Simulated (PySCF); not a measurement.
Constitutional and geometric isomers with formula H8N2Si2. Gas-phase values, no solvent. One relaxed conformer stands for each flexible species; it need not be the lowest. Strings in code marks are SMILES.

Method: PBE-D3(BJ)/def2-TZVP // PBE0-D4/def2-TZVP (PySCF). All candidates: neutral, multiplicity 1. Excitations are Tamm–Dancoff values on a coarser integration grid. The basis has no diffuse functions, so Rydberg states are missing or too high.

| Quantity | Value |
|---|---|
| T1 excitation (TDA) | 5.44 eV |
| HOMO–LUMO gap | 5.57 eV |
| HOMO | -5.99 eV |

Question: Which member has these values?
A) `N[SiH2][SiH2]N`
B) `N[SiH](N)[SiH3]`
C) `N[SiH2]N[SiH3]`

Answer: C, `N[SiH2]N[SiH3]`. The others give `N[SiH2][SiH2]N`: 4.60 eV, 4.76 eV, -5.73 eV; `N[SiH](N)[SiH3]`: 4.88 eV, 5.00 eV, -5.69 eV
